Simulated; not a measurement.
K, 19 electrons, occupied as [Ar] 4s1 (the NIST ground configuration).

All-electron calculation, scalar-relativistic Kohn-Sham, OLYP, spin-polarised, spherical densities, point nucleus; open shells are filled with parallel spins first. Program: a radial shooting solver on a logarithmic mesh with Libxc functionals.

Energy parts (eV):
| part | energy |
|---|---|
| total | -16390.867 |
| kinetic | 16490.197 |
| electron-nucleus | -39006.205 |
| Hartree | 7040.989 |
| exchange-correlation | -915.847 |

Orbitals (lengths in bohr, moments of r in powers of bohr; <r^-3> diverges for s and p1/2; r(max) is where P^2 peaks; r(90%) holds 90 % of the orbital's charge):
| orbital | occ. | eigenvalue (eV) | <r^-3> | <r> | r(90%) | r(max) |
|---|---|---|---|---|---|---|
| 1s up | 1 | -3521.967 | - | 0.08106 | 0.145 | 0.05303 |
| 1s down | 1 | -3521.949 | - | 0.08106 | 0.145 | 0.05303 |
| 2s up | 1 | -354.3779 | - | 0.3869 | 0.603 | 0.3181 |
| 2s down | 1 | -354.3632 | - | 0.3869 | 0.603 | 0.3181 |
| 2p up | 3 | -281.0294 | 155.1 | 0.3499 | 0.578 | 0.2627 |
| 2p down | 3 | -281.0120 | 155.1 | 0.3499 | 0.578 | 0.2628 |
| 3s up | 1 | -35.4873 | - | 1.266 | 1.90 | 1.078 |
| 3s down | 1 | -35.4298 | - | 1.267 | 1.91 | 1.078 |
| 3p up | 3 | -18.8618 | 14.32 | 1.427 | 2.22 | 1.157 |
| 3p down | 3 | -18.8221 | 14.27 | 1.431 | 2.23 | 1.158 |
| 4s up | 1 | -2.3277 | - | 5.036 | 7.60 | 4.306 |
| 4p up | 0 | -0.8506 | 0.3613 | 7.379 | 11.7 | 5.377 |

The highest occupied level is 4s up at -2.328 eV. For comparison, the ionisation energy in NIST's Atomic Spectra Database is 4.341 eV (measured). In exact Kohn-Sham theory the highest level is minus the ionisation energy, but local and semilocal functionals leave it too shallow, through self-interaction and a potential that decays too fast; potentials with the right tail come closer. Spin moment in Bohr magnetons: 1. The density falls to 0.001 e/bohr^3 at r = 4.48 bohr.

Timing: the calculation behind this took 0.16 s of wall time on one thread (processor not recorded).
